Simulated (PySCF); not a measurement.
Level of theory: PBE-D3(BJ)/def2-TZVP // B3LYP-D3(BJ)/def2-TZVP run with PySCF 2.14.0. All species are isolated molecules in the gas phase. One relaxed conformer stands for a flexible species; it need not be the lowest. 

Reference species (SMILES): `SC(S)S` (neutral, multiplicity 1).

```yaml
HOMO: -5.34 eV
S1 oscillator strength: 0.000
```

Changed species: `S(CS)S`.

**Question.** What does the change do to the HOMO and S1 oscillator strength?

**Answer.** the HOMO falls by 0.37 eV, to -5.71 eV; the S1 oscillator strength is nearly the same.
